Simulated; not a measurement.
Input:

```yaml
crystal:
  periodic: [false, false, false]
  atoms:
    - { symbol: C, position_ang: [0.042884, -2.650304, 0.035295] }
    - { symbol: O, position_ang: [0.652864, -1.321223, 0.02231] }
    - { symbol: B, position_ang: [-0.063788, -0.246131, -0.35096] }
    - { symbol: Cl, position_ang: [-1.801247, -0.396401, -0.828041] }
    - { symbol: C, position_ang: [0.596561, 1.174156, -0.349718] }
    - { symbol: C, position_ang: [-0.218026, 2.191087, 0.526799] }
    - { symbol: F, position_ang: [0.300024, 3.47969, 0.442774] }
    - { symbol: H, position_ang: [-1.01845, -2.596861, -0.288098] }
    - { symbol: H, position_ang: [0.111226, -3.053097, 1.066923] }
    - { symbol: H, position_ang: [0.622079, -3.30395, -0.649121] }
    - { symbol: H, position_ang: [1.637529, 1.125631, 0.013886] }
    - { symbol: H, position_ang: [0.620574, 1.575567, -1.380586] }
    - { symbol: H, position_ang: [-1.284249, 2.160012, 0.176688] }
    - { symbol: H, position_ang: [-0.210681, 1.832724, 1.590649] }
magnetization:
  spin_polarized: true
basis:
  gaussian: { orbitals: STO-3G }
hamiltonian:
  xc: lda
md:
  timestep: 3.0
  n_steps: 40
  ensemble: nvt_nose_hoover
  temperature: 1500.0
  initial_velocities: maxwell_boltzmann
  seed: 968285
```

Launched with:

```bash
$ dft run input.yaml --threads 1 --pin off --max-ram 2048MiB --backend cpu --events-out ev --progress --plain --runs-dir out
```

Hardware: 1 thread of Arm Neoverse N1, with other jobs on the host.

Roughly how long does this run take, and how much memory?

8.6 min, with a peak of 0.12 GiB, for 41 ionic steps.
